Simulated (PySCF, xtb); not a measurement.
ethylene glycol (C2H6O2), SMILES OCCO. The values are those of a single conformer.

Harmonic wavenumbers (cm⁻¹) from GFN2-xTB in xtb 6.7.1 at its own minimum, in rising order: 119, 282, 308, 446, 492, 878, 909, 1052, 1075, 1125, 1145, 1217, 1240, 1314, 1339, 1366, 1461, 1472, 2881, 2896, 2913, 2991, 3524, 3577.

Question: What does PBE0-D3(BJ)/def2-SVP (PySCF 2.14.0) give at its own minimum? (The exact figures need the calculation; the answer reports its results.)

Answer: 182, 282, 337, 495, 546, 899, 920, 1093, 1122, 1165, 1188, 1268, 1294, 1383, 1420, 1460, 1485, 1496, 2998, 3007, 3062, 3115, 3831, 3912. Paired by order, the mean absolute difference is 81 cm⁻¹ and the zero-point energies are 51.5 and 54.3 kcal/mol.
